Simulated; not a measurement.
FH5OSiSn: structure from calculated spectroscopic constants

These gas-phase data were calculated for one isomer of FH5OSiSn at r2SCAN-D4/def2-SVP (harmonic, unscaled wavenumbers; equilibrium rotational constants with average atomic masses):

| Property | Result |
| --- | --- |
| rotational constants | 5.909, 1.317, 1.155 GHz |
| all wavenumbers above 1500 cm⁻¹ | 3883, 2264, 1926, 1917, 1903 |

Candidates:

(1) `O[Si@H](F)[SnH3]`, a singlet
(2) `F[SiH2][O][SnH3]`, a singlet

Q: Assign the data to one candidate and say why.

A: Candidate (1). The band at 3883 cm⁻¹ lies where the O–H stretch is expected; (2) has no mode between 3300 and 4000 cm⁻¹.

The same quantities for all candidates:

```tsv
	rotational constants (GHz)	wavenumbers above 1500 cm⁻¹	E above the lowest, r2SCAN-D4/def2-SVP (kcal/mol)
(1)	5.909, 1.317, 1.155	3883, 2264, 1926, 1917, 1903	4.0
(2)	8.409, 1.269, 1.138	2253, 2251, 1962, 1949, 1936	0.0
```

Harmonic stretches to hydrogen usually lie a few per cent above observed fundamentals. Each candidate is one conformer. Atoms past krypton carry core potentials. Programs: an electronic-structure code.

Run times: 4 timed runs behind this (inputs of 9 atoms) took 33 to 89 s of wall time each, on one thread of Intel Xeon 6975P-C (Granite Rapids). Launch command: `dft run input.yaml --threads 1 --pin off --max-ram 2610MiB --events-out events.jsonl --progress --plain --runs-dir runs`. The hosts were shared, so the times are rough. The program was a development build.
